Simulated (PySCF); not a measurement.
A species of formula C6H15NSi2 has this rotational fingerprint, computed with PBE0/pcSseg-1 in PySCF (dipole) on a GFN2-xTB geometry, gas phase:

| Property | Result |
| --- | --- |
| Rotational constants | A = 2300, B = 630.9, C = 536.2 MHz |
| Dipole components | \|μa\| = 0.29 D, \|μb\| = 0.01 D, \|μc\| = 0.92 D |
| Inertial defect | -78.32 u·Å² |
| κ | -0.89 |

**Question.** Which candidate fits, each taken in the one conformer that was computed?
A. `[CH3:1][C:2]([CH3:3])=[CH:4][Si@@H:5]1[CH2:6][CH2:7][SiH2:8][NH:9]1` with C2–C4–Si5–C6 62°, C4–Si5–C6–C7 -150°, Si5–C6–C7–Si8 37°, C6–C7–Si8–N9 -27°, C7–Si8–N9–Si5 6°
B. `[CH3:1][CH:2]([CH3:3])[NH:4][Si@@H:5]1[CH:6]=[CH:7][CH2:8][SiH2:9]1` with C1–C2–N4–Si5 152°, C2–N4–Si5–C6 180°, N4–Si5–C6–C7 -132°, C6–C7–C8–Si9 7°, C7–C8–Si9–Si5 -8°, N4–Si5–Si9–C8 120°
C. `[CH3:1][CH2:2][CH2:3][NH:4][Si@H:5]1[CH:6]=[CH:7][CH2:8][SiH2:9]1` with C1–C2–C3–N4 63°, C2–C3–N4–Si5 -145°, C3–N4–Si5–C6 176°
D. `[CH3:1]/[CH:2]=[CH:3]/[Si@@H:4]1[CH2:5][C@@H:6]([CH3:7])[SiH2:8][NH:9]1` with C2–C3–Si4–C5 90°, C3–Si4–C5–C6 -87°, Si4–C5–C6–C7 -165°, C5–C6–Si8–N9 30°, C6–Si8–N9–Si4 -10°

**Answer.** B. It is CC(C)N[Si@@H]1C=CC[SiH2]1, an asymmetric top, point group C1. The candidates at the same level (rigid rotor, commonest isotopes):

```
                          SMILES  A (MHz)  B (MHz)  C (MHz)  μa (D)  μb (D)  μc (D)  Δ (u·Å²)  point group                        rotor
          CCCN[Si@H]1C=CC[SiH2]1     2638    534.8    474.6    0.13    0.08    0.99    -71.63           C1  near-prolate asymmetric top
       CC(C)N[Si@@H]1C=CC[SiH2]1     2300    630.9    536.2    0.29    0.01    0.92    -78.32           C1               asymmetric top
C/C=C/[Si@@H]1C[C@@H](C)[SiH2]N1     1788    653.4    638.2    0.89    0.24    0.60   -264.16           C1  near-prolate asymmetric top
       CC(C)=C[Si@@H]1CC[SiH2]N1     2267    646.5    606.4    1.12    0.60    0.36   -171.21           C1  near-prolate asymmetric top
```

`CCCN[Si@H]1C=CC[SiH2]1` has B 15 % too low; `C/C=C/[Si@@H]1C[C@@H](C)[SiH2]N1` has A 22 % too low; `CC(C)=C[Si@@H]1CC[SiH2]N1` has C 13 % too high. No structure here is proved a minimum.

Time and hardware: 4 timed runs behind this (PBE0/pcSseg-1 NMR shielding; inputs of 24 atoms) needed 58 to 61 s of wall time each, on one thread of Arm Neoverse V1 or Arm Neoverse V2. The hosts were shared with other jobs, which can slow a run.
